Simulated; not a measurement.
Reactions of AlB2H5O (`BB[O][AlH2]`).

Gas-phase electronic energies from the program, PBE0-D4/def2-TZVP geometries. CCSD(T)/CBS is the MP2 limit (def2-TZVPP, def2-QZVPP) plus CCSD(T) − MP2 in def2-TZVPP, frozen cores. This one scheme is used for every species. Each species was taken in one conformer, which may not be the lowest.

(1) Order these by ΔE at CCSD(T)/CBS, lowest first. (Best estimate.)
A. `BB[O][AlH2]` + HCl → `BBCl` + `[OH][AlH2]`
B. `BB[O][AlH2]` + H₂O → `BBO` + `[OH][AlH2]`
C. `BB[O][AlH2]` + `N=CO` → `N=[C](O)[AlH2]` + `BBO`
D. `BB[O][AlH2]` + `C[SiH3]` → `BB[SiH2]C` + `[OH][AlH2]`

Largest T1 diagnostic: 0.015, for `N=[C](O)[AlH2]`.

Results:

(1) B (-0.2 kJ/mol), A (+30.4 kJ/mol), D (+126.2 kJ/mol), C (+142.0 kJ/mol).

Wall times of runs on species here: PBE0-D4/def2-TZVP vibrational analysis (10 runs), 0.8 s to 3.5 min each. They ran on 2 to 4 threads of Arm Neoverse V1 or Arm Neoverse V2 (where recorded). Some shared hosts; development build.
